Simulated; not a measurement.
All-electron atom: neutral oganesson in [Rn] 5f14 6d8 7s2 7p6 6f2 (a chosen configuration; the ground configuration is not known). Method: scalar-relativistic Kohn-Sham, BLYP, spin-polarised, spherical densities, point nucleus; open shells are filled with parallel spins first (spin-orbit coupling, left out, can overturn this in heavy ions); computed with a radial shooting solver on a logarithmic mesh with Libxc functionals.

Local quantities along the radius. ELF = 1/(1 + alpha^2) is the electron localisation function; alpha = (tau - tau_W)/tau_unif compares the Pauli kinetic energy density with that of the uniform gas (summed over spins); r v_xc is r times the local exchange-correlation potential of spin up (hartree bohr); s = |grad rho|/(2 (3 pi^2)^(1/3) rho^(4/3)) is the reduced gradient; 4 pi r^2 rho is in e/bohr. tau is taken from the large components.

r (bohr),ELF,alpha,r v_xc,s,4 pi r^2 rho
0.0007346,1.000,0.01172,-0.2120,1.132,80.82
0.001053,1.000,0.01716,-0.2470,0.9769,107.3
0.001509,0.999,0.02669,-0.2894,0.8719,137.4
0.002163,0.998,0.04516,-0.3377,0.8112,167.4
0.0031,0.993,0.08560,-0.3886,0.7918,190.1
0.004444,0.966,0.1869,-0.4356,0.8093,196.5
0.00637,0.822,0.4652,-0.4716,0.8357,182.4
0.00913,0.456,1.091,-0.4969,0.7551,160.2
0.01309,0.340,1.392,-0.5428,0.4556,162.6
0.01876,0.601,0.8142,-0.6892,0.2877,209.7
0.02688,0.762,0.5589,-0.8355,0.3753,252.4
0.03853,0.550,0.9042,-0.8814,0.4866,223.2
0.05523,0.366,1.317,-0.9294,0.2676,202.0
0.07917,0.672,0.6990,-1.190,0.2413,251.3
0.1135,0.495,1.011,-1.219,0.4099,205.2
0.1626,0.467,1.069,-1.327,0.1663,184.8
0.2331,0.676,0.6921,-1.512,0.3717,177.2
0.3341,0.300,1.527,-1.282,0.3645,88.68
0.4789,0.641,0.7484,-1.540,0.2682,86.97
0.6865,0.472,1.058,-1.419,0.4592,50.87
0.9839,0.518,0.9652,-1.347,0.4816,26.60
1.41,0.418,1.181,-1.217,0.5939,12.58
2.021,0.546,0.9111,-1.105,0.6212,6.415
2.897,0.542,0.9190,-0.9190,1.097,2.476
4.153,0.061,3.934,-0.6698,2.097,0.4808
5.952,0.012,9.165,-0.5018,1.419,0.1337
8.532,0.017,7.561,-0.5429,0.9093,0.1073
12.23,0.019,7.101,-0.5624,1.267,0.08202
17.53,0.010,9.915,-0.4661,2.463,0.03469
25.12,0.002,25.52,-0.3236,5.999,0.005859
36.01,0.000,143.3,-0.2069,20.44,0.0003073

On this mesh the ELF has minima near r = 0.013, 0.055, 0.14, 0.33, 0.82, 1.4 bohr, which separate the shells, and maxima near 0.027 (0.76), 0.079 (0.67), 0.23 (0.68), 0.48 (0.64), 0.98 (0.52), 2.4 (0.62).

The calculation behind this took 0.98 s of wall time on one thread (processor not recorded).
